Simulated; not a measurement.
Computed with an electronic-structure code on PBE0-D4/def2-TZVP structures; ΔE is electronic, products minus reactants. CCSD(T)/CBS adds triple-zeta CCSD(T) − MP2 to the extrapolated MP2 energy (def2 sets, frozen cores). Functionals use def2-TZVPP. For Ge, Mg outer-core shells are correlated without core-valence functions, which leaves a few kJ/mol of doubt a bond. Scalar relativity is left out up to krypton. Each species was taken in one conformer, which may not be the lowest.

Consider the formal exchange of groups at the Si–O bond: `[SiH3][O][Mg][O][SiH3]` + `S=[CH][GeH3]` → `[SiH3][C](=S)[GeH3]` + `[OH][Mg][O][SiH3]`.

`[SiH3][O][Mg][O][SiH3]`:

Cartesian coordinates in Å:
```
Si 0.246 3.385 -0.137
O 0.125 1.778 -0.065
Mg -0.004 0.001 0.008
O -0.133 -1.777 0.080
Si -0.245 -3.385 0.136
H -0.306 4.024 1.093
H 1.668 3.815 -0.271
H -0.504 3.931 -1.306
H -0.852 -3.841 1.420
H -1.093 -3.906 -0.976
H 1.098 -4.024 0.017
```

`S=[CH][GeH3]`:

```xyz
7

S    -0.595    2.238   -0.667
C    -0.706    0.870    0.168
Ge    0.482   -0.673   -0.072
H    -1.490    0.773    0.926
H     1.180   -0.971    1.267
H    -0.370   -1.896   -0.458
H     1.500   -0.341   -1.165
```

`[SiH3][C](=S)[GeH3]`:

Z-matrix (Å, degrees):
```
Si
C 1 1.889
H 1 1.483 2 108.6
H 1 1.488 2 110.9 3 120.6
H 1 1.484 2 108.2 3 -119.6
S 2 1.619 1 117.5 3 55.1
Ge 2 1.976 1 123.7 3 -125.4
H 7 1.535 2 107.9 1 -117.1
H 7 1.534 2 107.9 1 124.0
H 7 1.539 2 110.8 1 3.3
```

`[OH][Mg][O][SiH3]`:

Cartesian coordinates in Å:
```
O 2.536 -1.689 -1.342
Mg 1.195 -0.790 -0.653
O -0.159 0.100 0.105
Si -1.378 0.903 0.785
H 3.179 -2.050 -1.936
H -1.214 2.379 0.627
H -2.686 0.531 0.168
H -1.473 0.616 2.246
```

```
        level  ΔE (kcal/mol)
      ωB97X-V           29.4
       B2PLYP           30.5
          PBE           26.6
MP2/CBS(def2)           29.1
```

(1) What does CCSD(T)/CBS give? (Estimate.)

Largest T1 diagnostic among the species: 0.014.

Answers

(1) The program gave: +29.8 kcal/mol. The listed levels differ from it by -0.4, 0.7, -3.2, -0.7 kcal/mol.

The D4 term adds −2.0 kcal/mol with B3LYP and −1.1 kcal/mol with PBE0; it sums over pairs of atoms, weighted by their polarisabilities, and B3LYP, whose exchange is more repulsive, gets the larger term. In def2-TZVPP, CCSD(T) changes the Hartree–Fock value by −6.7 kcal/mol (the triples alone add −1.2 kcal/mol) and MP2 changes it by −7.4 kcal/mol. From PBE to PBE0 (25 % exact exchange), in def2-TZVPP and without D4, ΔE moves by +1.8 kcal/mol.

B3LYP here is the variant with VWN-RPA as its local correlation; programs differ in this.

CCSD(T)/CBS has its own doubt, a few kJ/mol and more with outer-core shells, so smaller differences from it don't rank the levels.

Wall-clock times of runs on species here (7 to 11 atoms): PBE0-D4/def2-TZVPP single point (4 runs), 1.6 to 4 s each; wB97X-V/def2-TZVPP single point (4 runs), 4.7 to 10 s each; PBE0-D4/def2-TZVP relaxation (4 runs), 12 to 96 s each; PBE0-D4/def2-TZVP vibrational analysis (3 runs), 53 s to 2 min each; CCSD(T)/def2-TZVPP single point (4 runs), 52 s to 3 min each. They ran on 2 to 4 threads of Arm Neoverse V1 or Arm Neoverse V2. The hosts were shared with other jobs. The program was a development build.
